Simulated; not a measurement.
Task: The thorium ion Th+, configuration [Rn] 6d1 7s2. Method: scalar-relativistic Kohn-Sham, LDA (Slater exchange, VWN5 correlation), spin-polarised, spherical densities, finite nucleus; open shells are filled with parallel spins first (spin-orbit coupling, left out, can overturn this in heavy ions); Fermi nuclear charge, rms radius 5.7848 fm; computed with a radial shooting solver on a logarithmic mesh with Libxc functionals. Some entries of the table are withheld. Estimate them.

orbital  occ.  eigenvalue (eV)  <r> (bohr)  <r^2> (bohr^2)
1s down     1        -109835.8     0.01411       0.0002789
1s up       1        -109835.8     0.01411       0.0002789
2s up       1        -20377.70     0.05927        0.004178
2s down     1        -20377.69     0.05927        0.004178
2p up       3        -17074.57     0.05488        0.003691
2p down     3        -17074.55     0.05488        0.003691
3s up       1        -5113.077      0.1529         0.02677
3s down     1        -5113.069      0.1529         0.02677
3p up       3        -4190.313      0.1566         0.02845
3p down     3        -4190.305      0.1566         0.02845
3d up       5        -3358.055      0.1422         0.02365
3d down     5        -3358.043      0.1422         0.02365
4s up       1        -1290.290      0.3321          0.1244
4s down     1        -1290.275      0.3321          0.1244
4p up       3        -988.3283      0.3567          0.1445
4p down     3        -988.3135      0.3567          0.1445
4d up       5        -674.0699      0.3709          0.1583
4d down     5        -674.0527      0.3709          0.1583
4f up       7        -337.3671      0.3703          0.1610
4f down     7        -337.3490      0.3703          0.1610
5s up       1        -290.5622      0.6972          0.5432
5s down     1        -290.5163      0.6972          0.5432
5p up       3        -198.1578      0.7847          0.6910
5p down     3        -198.1124      0.7847          0.6910
5d up       5         -98.5681      0.9291          0.9803
5d down     5         -98.5168      0.9288          0.9796
6s up       1         -53.6577       1.530           2.612
6s down     1         -53.4420       1.527           2.601
6p up       3         -30.9552       1.863           3.896
6p down     3         -30.6040       1.858           3.873
7s up       1              (1)       3.677           15.07
7s down     1              (2)       3.720           15.43
6d up       1              (3)         (4)           9.242
6d down     0              (5)         (6)           9.411

Result: 
(1) 7s up eigenvalue (eV): -10.4528
(2) 7s down eigenvalue (eV): -10.0881
(3) 6d up eigenvalue (eV): -9.9017
(4) 6d up <r> (bohr): 2.839
(5) 6d down eigenvalue (eV): -9.4423
(6) 6d down <r> (bohr): 2.860

The calculation behind this took 1.9 s (wall time) on one thread (processor not recorded).
